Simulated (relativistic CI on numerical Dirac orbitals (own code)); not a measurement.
## Lv⁸⁰⁺: q coefficients and field-shift factors

These numbers are calculated, not measured: Dirac-Coulomb-Breit CI, KLI orbitals optimised for each configuration, derivatives by finite differences, unscaled Slater integrals, QED left out (own radial code, finite nucleus).

Configuration list (outside the closed core [Ar] 3d10): 4s2 4p6, 4s2 4p5 4d, 4s2 4p5 4f, 4s 4p6 4d, 4s 4p6 4f. Double excitations out of closed p, d and f shells are left out; levels of such configurations are missing from the list, as are those of other unlisted configurations, and high levels can miss mixing partners.

With x = (α/α₀)² − 1 an excitation energy changes as ω = ω₀ + qx; K = 2q/ω₀ is the relative enhancement. Terms are leading LS components, so labels can repeat. The field-shift factor is F = δν/δ⟨r²⟩ for the transition from the lowest level.

Lowest level 4s2 4p6 1S_0.

| Level | ω₀ (cm⁻¹) | q (cm⁻¹) | K | F (GHz/fm²) |
| --- | --- | --- | --- | --- |
| 4s2 4p5 4d 3P°_0 | 2502295 | 273000 | 0.218 | 727 |
| 4s2 4p5 4d 3P°_1 | 2600209 | 286000 | 0.22 | 740 |
| 4s2 4p5 4d 3F°_3 | 2614871 | 272200 | 0.208 | 717 |
| 4s2 4p5 4d 3D°_2 | 2639369 | 275300 | 0.209 | 733 |
| 4s2 4p5 4d 3F°_4 | 4141155 | 1.944e+06 | 0.939 | 1350 |
| 4s2 4p5 4d 1D°_2 | 4180441 | 1.946e+06 | 0.931 | 1380 |
| 4s2 4p5 4d 3D°_3 | 4259443 | 1.947e+06 | 0.914 | 1390 |
| 4s2 4p5 4d 1P°_1 | 4529730 | 1.975e+06 | 0.872 | 1350 |
| 4s2 4p5 4f 3D_1 | 7095200 | 1.974e+06 | 0.557 | 2000 |
| 4s2 4p5 4f 3G_4 | 7170687 | 1.957e+06 | 0.546 | 2190 |
| 4s2 4p5 4f 3D_2 | 7187437 | 1.977e+06 | 0.55 | 2110 |
| 4s2 4p5 4f 3F_3 | 7224384 | 1.962e+06 | 0.543 | 2190 |
| 4s2 4p5 4f 3G_5 | 7647888 | 2.433e+06 | 0.636 | 2410 |

At this charge energies of transitions that change n are usually good to better than 1 %, and those within a shell (Δn = 0) to a few per cent.
